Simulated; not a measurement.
Reaction (redistribution): `[OH][AlH][CH2][GaH2]` + `FCOB[SiH3]` → `[OH][AlH][O]CF` + `[SiH3]B[CH2][GaH2]`

Isolated molecules relaxed with PBE0-D4/def2-TZVP; ΔE leaves out vibrations. CCSD(T)/CBS adds triple-zeta CCSD(T) − MP2 to the extrapolated MP2 energy (def2 sets, frozen cores). DFT in def2-TZVPP. For Ga outer-core shells are correlated without core-valence functions, which leaves a few kJ/mol of doubt a bond. Scalar relativity is left out up to krypton. Each species was taken in one conformer, which may not be the lowest. Close contacts that the SMILES don't draw, and that count in the energies: Ga···O 2.25 Å in `[OH][AlH][CH2][GaH2]`.

`[OH][AlH][CH2][GaH2]`:

Z-matrix (Å, degrees):
```
Ga
Al 1 2.830
O 1 2.248 2 37.9
C 1 2.012 2 42.5 3 -179.8
H 1 1.575 2 115.5 3 -74.5
H 1 1.575 2 115.3 3 74.8
H 2 1.582 1 171.5 3 -1.2
H 3 0.956 1 135.5 2 179.8
H 4 1.093 1 113.3 2 118.0
H 4 1.093 1 113.3 2 -118.0
```

`FCOB[SiH3]`:

```xyz
11

F    -1.955    0.617   -0.506
C    -1.373    0.779    0.720
O    -0.134    1.391    0.570
B     0.921    0.744    0.016
Si    0.946   -1.177   -0.651
H    -1.276   -0.211    1.176
H    -2.004    1.441    1.314
H     1.909    1.417   -0.084
H     0.973   -1.147   -2.141
H     2.199   -1.837   -0.188
H    -0.207   -2.018   -0.226
```

`[OH][AlH][O]CF`:

Cartesian coordinates in Å:
```
O -1.303 -1.445 -1.066
Al -0.931 0.200 -1.102
O 0.189 0.919 -0.043
C 0.979 0.485 0.967
F 0.818 -0.884 1.172
H -0.885 -2.029 -0.434
H -1.618 1.146 -2.139
H 0.713 0.970 1.913
H 2.038 0.637 0.733
```

`[SiH3]B[CH2][GaH2]`:

Cartesian coordinates in Å:
```
Si 0.179 1.752 -0.705
B 0.490 0.379 0.741
C 0.875 -1.034 0.406
Ga -1.089 -1.538 0.200
H -0.975 2.656 -0.442
H 1.391 2.610 -0.860
H -0.062 1.102 -2.032
H 0.273 0.674 1.887
H 1.267 -1.293 -0.581
H 1.245 -1.721 1.171
H -1.310 -3.045 -0.156
H -2.283 -0.542 0.371
```

```
               species  RPA@PBE/def2-TZVPP energy (Eh)
`[OH][AlH][CH2][GaH2]`                     -2282.63677
          `FCOB[SiH3]`                      -530.79749
      `[OH][AlH][O]CF`                      -532.97824
  `[SiH3]B[CH2][GaH2]`                     -2280.46163
```

**Question.** Work out ΔE.

**Answer.** ΔE = (-532.97824) + (-2280.46163) − (-2282.63677) − (-530.79749) = -0.00561 Eh = -14.7 kJ/mol. CCSD(T)/CBS gives -20.8 kJ/mol.

Largest T1 diagnostic among the species: 0.014.

Leaving LDA and LC-ωPBE aside and taking each functional with its dispersion term where it has one, the values, not all of them listed here, spread over 11.1 kJ/mol, from BLYP-D4 to ωB97X-V. LDA lies +14.9 kJ/mol from PBE without D4. From BLYP to BHLYP (50 % exact exchange), in def2-TZVPP and without D4, ΔE moves by +5.2 kJ/mol.

Wall times of runs on species here (9 to 12 atoms): BLYP-D4/def2-TZVPP single point (4 runs), 1.4 to 2.5 s each; PBE0-D4/def2-TZVPP single point (4 runs), 1.9 to 3.3 s each; LC-wPBE/def2-TZVPP single point (4 runs), 1.8 to 3.7 s each; PBE0-D4/def2-TZVP relaxation (4 runs), 45 s to 3.5 min each; CCSD(T)/def2-TZVPP single point (4 runs), 40 s to 2.2 min each; PBE0-D4/def2-TZVP vibrational analysis (4 runs), 93 s to 2.7 min each. They ran on 2 to 4 threads of various AMD EPYC, Arm Neoverse and Intel Xeon processors. The hosts were shared, so the times are rough. The program was a development build.
